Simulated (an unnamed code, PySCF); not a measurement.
Gas-phase reaction 4 R1 + R2 → P1 + P2 + P3 + 2 P4, each structure at its B3LYP-D3(BJ)/def2-TZVP stationary point, reached from a drawn start (curvature not checked).
P1: CH4 (SMILES C), charge 0, multiplicity 1.
R1: H2 (SMILES [H][H]), charge 0, multiplicity 1.
P2: H2O (SMILES O), charge 0, multiplicity 1.
P3: HF (SMILES F), charge 0, multiplicity 1.
P4, SiH4 (SMILES [SiH4]) (charge 0, multiplicity 1, Z-matrix in Å and degrees):
```
Si
H 1 1.4803
H 1 1.4803 2 109.47
H 1 1.4803 2 109.47 3 120.00
H 1 1.4803 2 109.47 3 -120.00
```
R2: CH7FOSi2 (SMILES C[SiH](F)O[SiH3]), charge 0, multiplicity 1.

P less R. No zero-point or thermal terms. One arrangement of each flexible species, with no search for the lowest.

Frozen-core correlation throughout.

Codes used: unnamed code; PySCF for the D3/D4 terms. Each number belongs to the level named beside it.

Predict the reaction energy from SCS-MP2/cc-pV(T+d)Z.

67.6 kcal/mol

What reaction energy does r2SCAN-D3(BJ)/def2-TZVPP give?

67.3 kcal/mol

Estimate the reaction energy that CCSD(T)/cc-pV(T+d)Z returns for this input.

64.3 kcal/mol
